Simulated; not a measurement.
Relaxation of F2GeH6OSi (11 atoms, charge 0, multiplicity 1), to a largest force component of 0.03 eV/Å in at most 50 steps.

These are results of RKS PBE-D4/def2-SVP, not measurements.

```xyz
11
Properties=species:S:1:pos:R:3
Ge -0.149 0.303 -0.080
H 0.005 0.408 1.453
F 1.340 0.696 -0.880
F -1.340 1.435 -0.669
O -0.527 -1.322 -0.691
H -1.349 -1.671 -0.291
Si 1.483 -2.416 1.441
H 0.463 -3.491 1.191
H 2.220 -2.063 0.185
H 2.459 -2.902 2.479
H 0.811 -1.205 1.958
```

Where does it end, and by what steps?

It did not converge within its limit. The force dipped under the threshold on the way, but the program's further checks kept it going. After 49 steps the energy has fallen by 0.261 eV; H2 moved furthest, 1.43 Å.

| step | energy less start (eV) | largest force component (eV/Å) | accepted |
| --- | --- | --- | --- |
| 0 | 0.0000 | 0.629 | yes |
| 2 | -0.1490 | 0.172 | yes |
| 4 | -0.1613 | 0.132 | yes |
| 6 | -0.1702 | 0.134 | yes |
| 8 | -0.1722 | 0.083 | yes |
| 10 | -0.1753 | 0.237 | yes |
| 12 | -0.1811 | 0.073 | yes |
| 14 | -0.1843 | 1.081 | no |
| 16 | -0.2010 | 0.402 | yes |
| 18 | -0.2317 | 0.232 | yes |
| 20 | -0.2418 | 0.194 | yes |
| 22 | -0.2455 | 0.152 | yes |
| 24 | -0.2464 | 0.052 | yes |
| 26 | -0.2482 | 0.101 | yes |
| 28 | -0.2475 | 0.407 | no |
| 30 | -0.2527 | 0.116 | yes |
| 32 | -0.2554 | 0.098 | yes |
| 34 | -0.2573 | 0.049 | yes |
| 36 | -0.2587 | 0.034 | yes |
| 38 | -0.2593 | 0.040 | yes |
| 40 | -0.2598 | 0.022 | yes |
| 42 | -0.2601 | 0.044 | yes |
| 44 | -0.2606 | 0.047 | yes |
| 46 | -0.2609 | 0.052 | yes |
| 48 | -0.2614 | 0.041 | yes |
| 49 | -0.2615 | 0.057 | yes |

```xyz
11
Properties=species:S:1:pos:R:3
Ge -0.340 0.657 -0.162
H -0.337 1.708 0.954
F 1.236 0.481 -0.895
F -1.366 1.121 -1.498
O -0.879 -0.907 0.474
H -0.942 -1.593 -0.220
Si 1.604 -2.729 1.490
H 0.637 -3.512 0.643
H 2.158 -1.582 0.695
H 2.732 -3.642 1.891
H 0.914 -2.230 2.726
```

The run took 53 s on 4 threads of Intel(R) Xeon(R) Platinum 8488C (Sapphire Rapids), on a shared host, peak memory 0.2 GiB.
